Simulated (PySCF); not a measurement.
# Correlation energy of Pu⁸⁰⁺ (plutonium, charge +80)

[Ne] 3s2 3p2, high-spin 3P determinant. All numbers are calculated (PySCF 2.14, the spin-free X2C one-electron Hamiltonian (Gaussian nucleus), in an uncontracted even-tempered set (16 s from 29 bohr⁻², ratio 2.5; 13 p from 37 bohr⁻², ratio 2.5; 4 d from 140 bohr⁻², ratio 2.7; 4 f from 210 bohr⁻², ratio 2.7)). Frozen: 1s2; 12 electrons correlated; the 18 highest virtual orbitals of each spin left out.

```tsv
level	correlation energy (mhartree)
CCSD	-572.48
(T)	-0.22
CCSD(T)	-572.70
```

Diagnostics: T1 = 0.00012, D1 = 0.0005, largest double amplitude 0.017.

Q: Is a single reference adequate?

A: Yes, within this model without spin-orbit coupling: T1 lies below 0.03 and no double amplitude reaches 0.07.

At this charge the one-electron X2C treatment keeps the bare 1/r₁₂, with no two-electron picture change or Breit term. The effect here is smaller than on the frozen 1s shell; and a scalar Hamiltonian misses the large spin-orbit splitting of the p shells.

Spin-orbit coupling is strong in this species, so the high-spin LS determinant is a model state.
